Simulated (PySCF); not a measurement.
CH3F3SeSi.
SMILES with atom numbers: `[F:1][C:2]([F:3])([F:4])[Se:5][SiH3:6]` (hydrogens: H7, H8, H9 on Si6)

Method: PBE0-D3(BJ)/def2-SVP geometry optimisation, gas phase in PySCF 2.14.0; density fitting, grid level 1; the optimiser is geomeTRIC in internal coordinates, started from a GFN2-xTB structure with every atom displaced at random (about 0.01 Å).

Step 0: E = -82426.6772 eV
```
atom  x, y, z in Å  |  force x, y, z in eV/Å
F1     -0.8847    1.2597    0.7442   -0.333   0.240  -0.294
C2     -1.4548    0.4626   -0.1687    0.024   0.226   0.330
F3     -2.6764    0.9279   -0.4644    0.747  -0.257   0.203
F4     -1.5668   -0.7155    0.4298   -0.420  -0.290  -0.053
Se5    -0.3617    0.3289   -1.7840    0.007   0.088  -0.149
Si6     1.5059   -0.4672   -0.6725   -1.032   0.493  -0.117
H7      1.9212    0.5477    0.2922    0.294   0.290   0.383
H8      1.1275   -1.7146   -0.0311   -0.011  -0.634   0.359
H9      2.4475   -0.6466   -1.7480    0.723  -0.158  -0.662
```

**Question.** Estimate the geometry and energy of step 1. (The exact step hangs on the optimiser's Hessian estimate; all steps are aligned on step 0, rigid shifts and turns removed.)

**Answer.** E = -82426.7652 eV, largest force 0.252 eV/Å
```
atom  x, y, z in Å  |  force x, y, z in eV/Å
F1     -1.0242    1.3420    0.7636    0.077  -0.072   0.024
C2     -1.4889    0.4786   -0.1296   -0.188  -0.035  -0.165
F3     -2.6792    0.9024   -0.5354   -0.073   0.029   0.057
F4     -1.6567   -0.6912    0.4812    0.131   0.090   0.014
Se5    -0.3549    0.3494   -1.7299    0.030   0.012   0.022
Si6     1.5193   -0.4722   -0.6960   -0.049  -0.020   0.032
H7      2.0411    0.4979    0.3037    0.029   0.025   0.028
H8      1.2212   -1.7750   -0.0420    0.016  -0.033   0.018
H9      2.4801   -0.6489   -1.8182    0.026   0.003  -0.031
```

The energy changes by -0.0880 eV. The first-order estimate −F·Δx gives -0.2032 eV and the mean of the old and new forces, exact on a quadratic surface, -0.0911 eV. The step makes an angle of 71° with the force vector and moves no atom by more than 0.163 Å.

The cost below is that of the whole optimisation. The run took 35 s on an Arm Neoverse V1 with one thread, no GPU, shared host with 32 logical CPUs at a one-minute load of 26, and the process peaked at 0.51 GiB of memory.
